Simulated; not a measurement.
The numbers below are computed, except where a source is named.
Ionisation ladder of polonium, from Po66+ to Po83+. Each ion is in the ground configuration listed by NIST, and IE = E(next ion) - E(this ion), with E = 0 for the bare nucleus. Level of theory: scalar-relativistic Kohn-Sham, PBEsol, spin-polarised, spherical densities, finite nucleus; open shells are filled with parallel spins first (spin-orbit coupling, left out, can overturn this in heavy ions); Fermi nuclear charge, rms radius 5.5628 fm (a radial shooting solver on a logarithmic mesh with Libxc functionals).

species  configuration  E (hartree)  IE, Delta-SCF (eV)  -e(HOMO) (eV)     HOMO  IE, NIST (eV)    kind  error (eV)
Po66+             [Ar]  -17233.8526              7991.6         7925.8       3p           7810  theory      +181.6
Po67+     [Ne] 3s2 3p5  -16940.1660              8132.8         8067.4  3p down           7950  theory      +182.8
Po68+     [Ne] 3s2 3p4  -16641.2929              8271.4         8207.4  3p down           8100  theory      +171.4
Po69+     [Ne] 3s2 3p3  -16337.3253              8454.3         8386.3    3p up           8240  theory      +214.3
Po70+     [Ne] 3s2 3p2  -16026.6363              8598.3         8530.8    3p up           9050  theory      -451.7
Po71+     [Ne] 3s2 3p1  -15710.6548              8739.7         8673.6    3p up           9220  theory      -480.3
Po72+         [Ne] 3s2  -15389.4766              9578.9         9517.7       3s           9550  theory       +28.9
Po73+         [Ne] 3s1  -15037.4601              9736.0         9674.1    3s up           9710  theory       +26.0
Po74+             [Ne]  -14679.6689               21373          21192       2p          20670  theory      +703.3
Po75+     [He] 2s2 2p5  -13894.2134               21757          21577  2p down          21050  theory      +707.1
Po76+     [He] 2s2 2p4  -13094.6551               22133          21957  2p down          21470  theory      +663.2
Po77+     [He] 2s2 2p3  -12281.2736               22643          22454    2p up          21860  theory      +783.2
Po78+     [He] 2s2 2p2  -11449.1520               23037          22849    2p up          24860  theory     -1822.9
Po79+     [He] 2s2 2p1  -10602.5538               23423          23240    2p up          25360  theory     -1936.9
Po80+         [He] 2s2   -9741.7698               26053          25905       2s          25990  theory       +62.7
Po81+         [He] 2s1   -8784.3494               26449          26298    2s up        26390.4  theory       +58.8
Po82+             [He]   -7812.3600              105451         104841       1s       105064.3  theory      +386.4
Po83+              1s1   -3937.1198              107134         106520    1s up       106983.4  theory      +151.1

Reference values: NIST Atomic Spectra Database (exp. = measured, semi-emp. = semi-empirical, theory = theoretical value adopted there). The ionisation energy per charge of the ion left behind rises most, in proportion, at Po82+ ([He]), from 322.55 to 1270.5 eV. Open shells are spherical and high-spin; term and fine-structure splittings are not resolved. Spin-orbit splitting is averaged out at the scalar-relativistic level.

Run times: 18 timed runs behind this needed 0.03 to 0.13 s of wall time each (median 0.08 s), on one thread (processor not recorded).
